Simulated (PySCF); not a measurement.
**Finite-field polarisability of Si²⁺ (silicon, charge +2)**

[Ne] 3s2, closed-shell 1S. Calculation: PySCF 2.14, in aug-cc-pVQZ-DK; the spin-free X2C one-electron Hamiltonian (Gaussian nucleus). Frozen: [Ne]. Energy changes in a uniform field (μhartree):

| axis | F (au) | HF | MP2 | CCSD | CCSD(T) |
| --- | --- | --- | --- | --- | --- |
| x | 0.004 | -99.575 | -97.082 | -95.656 | -95.656 |
| x | 0.008 | -398.315 | -388.346 | -382.642 | -382.642 |

Q: Derive α along x at CCSD(T) from the two fields.

A: With ΔE = −αF²/2 − γF⁴/24, α = −(16 ΔE(F) − ΔE(2F))/(6F²) = 11.96 bohr³.

Q: And the mean polarisability at each level?

A: HF 12.45, MP2 12.14, CCSD 11.96, CCSD(T) 11.96 bohr³.
